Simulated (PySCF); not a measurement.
Isomers of C4H12GeSi.

All values: B3LYP/def2-SVPD (PySCF) at PBE0-D3(BJ)/def2-SVP geometries, gas phase, one conformer each. Core orbitals are frozen in the response; Δα² is half the sum of the squared differences of the principal polarisabilities. The calculation is non-relativistic, for germanium too.

Question: Rank by polarisability anisotropy Δα, lowest first.
A. `[SiH3:1][CH2:2][GeH:3]1[CH2:4][CH2:5][CH2:6]1` with Si1–C2–Ge3–C4 156°, C2–Ge3–C4–C5 -132°, Ge3–C4–C5–C6 22°, C4–C5–C6–Ge3 -22°, C2–Ge3–C6–C5 134°
B. `[CH3:1][C@@H:2]1[CH2:3][C@@H:4]1[SiH2:5][GeH3:6]` with C3–C4–Si5–Ge6 -146°
C. `[CH2:1]=[C:2]([CH3:3])[Ge@H:4]([CH3:5])[SiH3:6]` with C1–C2–Ge4–C5 -124°
D. `[SiH3:1][GeH2:2][CH:3]1[CH2:4][CH2:5][CH2:6]1` with Si1–Ge2–C3–C4 49°, Ge2–C3–C4–C5 -100°, C3–C4–C5–C6 -16°, C4–C5–C6–C3 16°, Ge2–C3–C6–C5 101°
E. `[CH2:1]=[CH:2][CH2:3][C@@H:4]([SiH3:5])[GeH3:6]` with C1–C2–C3–C4 -115°, C2–C3–C4–Si5 175°
F. `[CH3:1][C@@H:2]1[CH2:3][C@H:4]1[SiH2:5][GeH3:6]` with C3–C4–Si5–Ge6 150°

Answer: D (2.99 Å³), C (3.77 Å³), B (4.65 Å³), F (4.94 Å³), E (5.16 Å³), A (5.73 Å³).

Question: Rank by HOMO–LUMO gap, lowest first.
A. `[CH2:1]=[C:2]([CH3:3])[Ge@H:4]([CH3:5])[SiH3:6]` with C1–C2–Ge4–C5 -124°
B. `[SiH3:1][CH2:2][GeH2:3][CH:4]1[CH2:5][CH2:6]1` with Si1–C2–Ge3–C4 51°, C2–Ge3–C4–C5 -84°
C. `[SiH3:1][CH2:2][GeH:3]1[CH2:4][CH2:5][CH2:6]1` with Si1–C2–Ge3–C4 156°, C2–Ge3–C4–C5 -132°, Ge3–C4–C5–C6 22°, C4–C5–C6–Ge3 -22°, C2–Ge3–C6–C5 134°
D. `[CH2:1]=[CH:2][CH2:3][C@@H:4]([SiH3:5])[GeH3:6]` with C1–C2–C3–C4 -115°, C2–C3–C4–Si5 175°

Answer: A (6.63 eV), D (7.08 eV), C (7.49 eV), B (7.90 eV).

Question: Rank by dipole moment, lowest first.
A. `[CH2:1]=[CH:2][CH2:3][GeH2:4][CH2:5][SiH3:6]` with C1–C2–C3–Ge4 101°, C2–C3–Ge4–C5 50°, C3–Ge4–C5–Si6 59°
B. `[GeH3:1][CH2:2][SiH2:3][CH:4]1[CH2:5][CH2:6]1` with Ge1–C2–Si3–C4 -51°, C2–Si3–C4–C5 85°
C. `[SiH3:1][GeH2:2][CH:3]1[CH2:4][CH2:5][CH2:6]1` with Si1–Ge2–C3–C4 49°, Ge2–C3–C4–C5 -100°, C3–C4–C5–C6 -16°, C4–C5–C6–C3 16°, Ge2–C3–C6–C5 101°
D. `[CH3:1][C@@H:2]1[CH2:3][C@H:4]1[SiH2:5][GeH3:6]` with C3–C4–Si5–Ge6 150°
E. `[SiH3:1][CH2:2][GeH:3]1[CH2:4][CH2:5][CH2:6]1` with Si1–C2–Ge3–C4 156°, C2–Ge3–C4–C5 -132°, Ge3–C4–C5–C6 22°, C4–C5–C6–Ge3 -22°, C2–Ge3–C6–C5 134°

Answer: A (0.35 D), B (0.66 D), E (0.88 D), C (1.08 D), D (1.23 D).

All values together:

```
                       SMILES  μ (D)  HOMO (eV)  LUMO (eV)  α (Å³)  Δα (Å³)  ΔSCF removal energy (eV)
           [GeH3][SiH2]C1CCC1   1.23      -7.60      -0.06   16.01     2.92                      9.51
 C[C@@H]1C[C@@H]1[SiH2][GeH3]   1.27      -7.42      -0.01   16.35     4.65                      9.31
    C=C[CH2][GeH2][CH2][SiH3]   0.35      -6.86      -0.28   16.47     5.07                      8.95
     C=CC[C@@H]([SiH3])[GeH3]   0.62      -7.36      -0.28   16.51     5.16                      9.41
  C[C@@H]1C[C@H]1[SiH2][GeH3]   1.23      -7.45       0.00   16.50     4.94                      9.33
    [SiH3][CH2][GeH2][CH]1CC1   0.71      -7.79       0.11   15.61     3.92                      9.68
       [GeH3][CH2][SiH2]C1CC1   0.66      -7.92       0.07   15.56     3.87                         –
        [SiH3][GeH2][CH]1CCC1   1.08      -7.50       0.01   16.12     2.99                      9.40
  C=[C](C)[Ge@H]([CH3])[SiH3]   0.92      -7.01      -0.38   17.01     3.77                      8.88
[SiH3][CH2][GeH]1[CH2]C[CH2]1   0.88      -7.36       0.12   15.92     5.73                      9.28
```

Conformers: `[GeH3:1][SiH2:2][CH:3]1[CH2:4][CH2:5][CH2:6]1` with Ge1–Si2–C3–C4 -51°, Si2–C3–C4–C5 104°, C3–C4–C5–C6 13°, C4–C5–C6–C3 -13°, Si2–C3–C6–C5 -104°; `[CH3:1][C@@H:2]1[CH2:3][C@@H:4]1[SiH2:5][GeH3:6]` with C3–C4–Si5–Ge6 -146°; `[CH2:1]=[CH:2][CH2:3][GeH2:4][CH2:5][SiH3:6]` with C1–C2–C3–Ge4 101°, C2–C3–Ge4–C5 50°, C3–Ge4–C5–Si6 59°; `[CH2:1]=[CH:2][CH2:3][C@@H:4]([SiH3:5])[GeH3:6]` with C1–C2–C3–C4 -115°, C2–C3–C4–Si5 175°; `[CH3:1][C@@H:2]1[CH2:3][C@H:4]1[SiH2:5][GeH3:6]` with C3–C4–Si5–Ge6 150°; `[SiH3:1][CH2:2][GeH2:3][CH:4]1[CH2:5][CH2:6]1` with Si1–C2–Ge3–C4 51°, C2–Ge3–C4–C5 -84°; `[GeH3:1][CH2:2][SiH2:3][CH:4]1[CH2:5][CH2:6]1` with Ge1–C2–Si3–C4 -51°, C2–Si3–C4–C5 85°; `[SiH3:1][GeH2:2][CH:3]1[CH2:4][CH2:5][CH2:6]1` with Si1–Ge2–C3–C4 49°, Ge2–C3–C4–C5 -100°, C3–C4–C5–C6 -16°, C4–C5–C6–C3 16°, Ge2–C3–C6–C5 101°; `[CH2:1]=[C:2]([CH3:3])[Ge@H:4]([CH3:5])[SiH3:6]` with C1–C2–Ge4–C5 -124°; `[SiH3:1][CH2:2][GeH:3]1[CH2:4][CH2:5][CH2:6]1` with Si1–C2–Ge3–C4 156°, C2–Ge3–C4–C5 -132°, Ge3–C4–C5–C6 22°, C4–C5–C6–Ge3 -22°, C2–Ge3–C6–C5 134°.

A dash marks a removal energy that wasn't run or isn't settled.

Question: By how much does the ΔSCF value exceed −ε(HOMO) over the species that have both?

Answer: By 1.87 to 2.09 eV, 1.93 eV on average, over 9 species.

Timing: 10 timed runs behind this (TDDFT B3LYP/def2-SVPD; inputs of 18 atoms) took 82 s to 11 min of wall time each (median 5.6 min), on one thread of various Arm Neoverse processors (where recorded). Some hosts were shared with other jobs, which can slow a run.
